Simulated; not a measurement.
Values are calculated unless marked as measured or tabulated.
Task: Coulomb parameter of the 3d shell of the copper ion Cu+ in the model configuration [Ar] 3d9 4s1, as a second difference U = [E(n + 0.5) + E(n - 0.5) - 2 E(n)] / (0.5)^2 with all orbitals relaxed. "Bare": the charge of the atom changes with n. "Screened": the 4s shell takes up the change at fixed total charge, which measures U(3d,3d) + U(4s,4s) - 2 U(3d,4s). Level of theory: scalar-relativistic Kohn-Sham, BLYP, spin-unpolarised, spherical densities, finite nucleus; Fermi nuclear charge, rms radius 3.8823 fm (a radial shooting solver on a logarithmic mesh with Libxc functionals). Estimate both.

Result: U(bare) = 15.863 eV, U(screened by 4s) = 4.018 eV, against the Slater integral F0(3d,3d) = 27.151 eV with frozen orbitals.

Timing: 5 timed runs behind this took 0.15 to 0.19 s of wall time each (median 0.18 s), on one thread (processor not recorded).
